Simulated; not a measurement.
The americium ion Am60+, configuration [Ar] 3d10 4s2 4p5 (the NIST ground configuration).

Calculated with a radial shooting solver on a logarithmic mesh with Libxc functionals: scalar-relativistic Kohn-Sham, PBE, spin-polarised, spherical densities, point nucleus; open shells are filled with parallel spins first (spin-orbit coupling, left out, can overturn this in heavy ions).

Energy parts (eV):
| part | energy |
|---|---|
| total | -746344.86 |
| kinetic | 906933.48 |
| electron-nucleus | -1770145.50 |
| Hartree | 126576.07 |
| exchange-correlation | -9708.91 |

Orbitals (lengths in bohr, moments of r in powers of bohr; <r^-3> diverges for s and p1/2; r(max) is where P^2 peaks):
orbital  occ.  eigenvalue (eV)  <r^-3>    r(max)
1s up       1        -129222.1       -  0.007640
1s down     1        -129220.5       -  0.007640
2s up       1        -27323.33       -   0.04585
2s down     1        -27322.48       -   0.04585
2p up       3        -23048.26   54720   0.03959
2p down     3        -23046.99   54710   0.03959
3s up       1        -9453.202       -    0.1292
3s down     1        -9451.972       -    0.1292
3p up       3        -8263.535   13980    0.1325
3p down     3        -8262.154   13980    0.1325
3d up       5        -7327.485    1514    0.1080
3d down     5        -7326.182    1514    0.1080
4s up       1        -4544.748       -    0.2732
4s down     1        -4538.994       -    0.2732
4p up       3        -4102.998    4892    0.2878
4p down     2        -4097.218    4893    0.2877
4d up       0        -3730.057   527.1    0.2815
4d down     0        -3724.625   527.5    0.2814
5s up       0        -2660.537       -    0.4824
5s down     0        -2658.129       -    0.4826
5p up       0        -2454.566    2251    0.5089
5p down     0        -2452.273    2251    0.5091

The highest occupied level is 4p down at -4097.2 eV. For comparison, the ionisation energy in NIST's Atomic Spectra Database is 4033 eV (theoretical). In exact Kohn-Sham theory the highest level is minus the ionisation energy; the functional's error, spin-orbit coupling or QED terms that a run lacks, the filling of open shells and the uncertainty of a tabulated value can all part the two. Summed over all electrons, <r^2> = 1.056 bohr^2, which gives a Langevin (diamagnetic) susceptibility term of -0.837 x 10^-6 cm^3/mol. The density falls to 0.001 e/bohr^3 at r = 0.76 bohr.

Time and hardware: the calculation behind this needed 0.22 s of wall time on one thread (processor not recorded).
